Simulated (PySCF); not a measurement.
# 31P chemical shifts

[PySCF 2.14.0 with density-fitted response routines: GIAO PBE0/pcSseg-1 shieldings; geometry from GFN2-xTB; one computed conformer; equivalent nuclei averaged; relativity neglected; isolated molecule]

Shieldings were converted by a linear fit to measured shifts: 31P: δ = 270.09 − 0.828σ (rms 18.1 ppm, 64 shifts vs H3PO4, solution or neat liquid). Occasional misses reach two or three times the rms, and more in compound classes unlike the fitted ones.

**Question.** Give the 31P shifts of `C=CC1=CC(C)=C([SiH3])[P@@H]1=S`, `O=P1(C2CC2)CCOCC1`, `C[C@@H]1CCC[P@H](=O)[C@@H]1[SiH3]`, `C/C=C/P1(=O)CCOCC1`, `C=C[P@@](=C)(C[SiH3])COC`, `CCC[P@@H](=S)CCCO`, `C=CPc1cccc(C)c1`, `CP1Cc2ccccc2C1`.

**Answer.** 
```csv
compound,environment,δ (ppm)
C=CC1=CC(C)=C([SiH3])[P@@H]1=S,"phosphorus bonded to 2 C, S, H, in a 5-membered ring",17.6
O=P1(C2CC2)CCOCC1,"phosphorus bonded to 3 C, O, in a 6-membered ring",9.5
C[C@@H]1CCC[P@H](=O)[C@@H]1[SiH3],"phosphorus bonded to 2 C, O, H, in a 6-membered ring",-6.3
C/C=C/P1(=O)CCOCC1,"phosphorus bonded to 3 C, O, in a 6-membered ring",0.6
C=C[P@@](=C)(C[SiH3])COC,phosphorus bonded to 4 C,4.4
CCC[P@@H](=S)CCCO,"phosphorus bonded to 2 C, S, H",-0.4
C=CPc1cccc(C)c1,"phosphorus bonded to 2 C, H",-23.5
CP1Cc2ccccc2C1,"phosphorus bonded to 3 C, in a 5-membered ring",-20.7
```

**Question.** Match the shifts 238.3, 6.2, -18.5, -47.7 ppm to `C=C(C)P1(=O)CCOCC1`, `CC=P12C=CC(C=C1)C=C2`, `C/C=P/c1ccccc1C`, `C=C[C@@H]1C[P@@]1(=O)CCOC`.

**Answer.** 238.3: C/C=P/c1ccccc1C (phosphorus bonded to 2 C); 6.2: C=C(C)P1(=O)CCOCC1 (phosphorus bonded to 3 C, O, in a 6-membered ring); -18.5: CC=P12C=CC(C=C1)C=C2 (phosphorus bonded to 4 C, in a 6-membered ring); -47.7: C=C[C@@H]1C[P@@]1(=O)CCOC (phosphorus bonded to 3 C, O, in a 3-membered ring).

Run times: 12 timed runs behind this (PBE0/pcSseg-1 NMR shielding; inputs of 21 to 24 atoms) needed 53 s to 3.8 min of wall time each (median 2.2 min), on one thread of various Arm Neoverse and Intel Xeon processors (where recorded). Some hosts were shared with other jobs.
